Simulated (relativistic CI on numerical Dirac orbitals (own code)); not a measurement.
**Sg28+: q coefficients and field-shift factors**

Method of calculation: Dirac-Coulomb-Breit CI, KLI orbitals optimised for each configuration, derivatives by finite differences, unscaled Slater integrals, QED left out (own radial code, finite nucleus).

Configuration list (outside the closed core [Kr] 4d10 4f14 5s2): 5p6.5d10, 5p6.5d9.5f, 5p6.5d9.6s, 5p5.5d10.5f, 5p6.5d9.6p. Double excitations out of closed p, d and f shells are left out; levels of such configurations are missing from the list, as are those of other unlisted configurations, and high levels can miss mixing partners.

With x = (α/α₀)² − 1 an excitation energy changes as ω = ω₀ + qx; K = 2q/ω₀ is the relative enhancement. Terms are leading LS components, so labels can repeat. The field-shift factor is F = δν/δ⟨r²⟩ for the transition from the lowest level.

Lowest level 5p6.5d10 1S_0.

| Level | ω₀ (cm⁻¹) | q (cm⁻¹) | K | F (GHz/fm²) |
| --- | --- | --- | --- | --- |
| 5p6.5d9.5f 3P°_0 | 1363950 | -11800 | -0.0173 | 168 |
| 5p6.5d9.5f 3P°_1 | 1381861 | -7087 | -0.0103 | 171 |
| 5p6.5d9.5f 3H°_5 | 1408012 | -12410 | -0.0176 | 171 |
| 5p6.5d9.5f 3D°_2 | 1409363 | -8915 | -0.0127 | 173 |
| 5p6.5d9.5f 3F°_3 | 1426403 | -11350 | -0.0159 | 174 |
| 5p6.5d9.5f 3G°_4 | 1430544 | -12090 | -0.0169 | 173 |
| 5p6.5d9.5f 3H°_6 | 1443150 | 27740 | 0.0384 | 190 |
| 5p6.5d9.5f 1D°_2 | 1449293 | 26730 | 0.0369 | 189 |
| 5p6.5d9.5f 3F°_4 | 1471654 | 27650 | 0.0376 | 192 |
| 5p6.5d9.5f 3G°_5 | 1482531 | 27150 | 0.0366 | 192 |
| 5p6.5d9.5f 1F°_3 | 1489390 | 26770 | 0.0359 | 192 |
| 5p6.5d9.6s 3D_3 | 1502200 | -1.112e+06 | -1.48 | 6170 |
| 5p6.5d9.6s 1D_2 | 1513008 | -1.102e+06 | -1.46 | 6120 |

At this charge energies of transitions that change n are usually good to better than 1 %, and those within a shell (Δn = 0) to a few per cent.
